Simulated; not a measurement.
`CSC[SiH3]` + H₂O → `CSCO` + SiH₄ at 400 K and 1 bar (formal hydrolysis of a C–Si bond).

Calculated with an electronic-structure code (gas phase, PBE0-D4/def2-TZVP geometries, no zero-point term in ΔE). CBS: MP2 limit from def2 TZ/QZ plus the TZ coupled-cluster correction, frozen cores. This one scheme is used for every species. Each species was taken in one conformer, which may not be the lowest.

```csv
species,CCSD(T)/CBS energy (Eh),H − E (kJ/mol),S (J/(mol·K))
`CSC[SiH3]`,-767.76630,271.4,383.0
H₂O,-76.37941,69.8,198.6
`CSCO`,-552.65440,240.9,341.2
SiH₄,-291.46306,96.9,218.6
```

H − E and S are ideal-gas, rigid-rotor, harmonic terms from PBE0-D4/def2-TZVP, for one conformer and one mirror image of each species. 1 Eh = 2625.50 kJ/mol, R = 8.31446 J/(mol·K).

**Question.** By hand: ΔE, ΔH, ΔS and ΔG.

**Answer.** ΔE = (-552.65440) + (-291.46306) − (-767.76630) − (-76.37941) = 0.02825 Eh = 74.2 kJ/mol. Δ(H − E) = 240.9 + 96.9 − 271.4 − 69.8 = -3.4, so ΔH = 70.8 kJ/mol. ΔS = 341.2 + 218.6 − 383.0 − 198.6 = -21.8 J/(mol·K). ΔG = 70.8 − 400 × (-21.8)/1000 = 79.5 kJ/mol.

**Question.** By hand: the equilibrium constant, and the temperature at which ΔG would vanish if ΔH and ΔS stayed fixed.

**Answer.** log₁₀ K = −ΔG/(RT ln 10) = -10.4. ΔH and −TΔS have one sign here, so there is no such temperature.

ΔH outweighs TΔS. A doubt of 5 kJ/mol in ΔE shifts log₁₀ K by 0.7 here. Other conformers and mirror images would add mixing entropy, several J/(mol·K) or more a flexible species. Modes under 60 cm⁻¹, often nearly free rotors, make the harmonic entropy too high. These are equilibria of isolated gas molecules and say nothing of rates. Largest T1 diagnostic: 0.011 (customary marks: 0.02 for closed shells, 0.045 for open ones).

Wall times of runs on species here (3 to 12 atoms): PBE0-D4/def2-TZVP relaxation (4 runs), 0.8 to 26 s each; PBE0-D4/def2-TZVP vibrational analysis (4 runs), 0.8 s to 2.2 min each. They ran on 2 to 4 threads of AMD EPYC 7B13 or Arm Neoverse V2 (where recorded). Some hosts were shared, and the program was a development build.
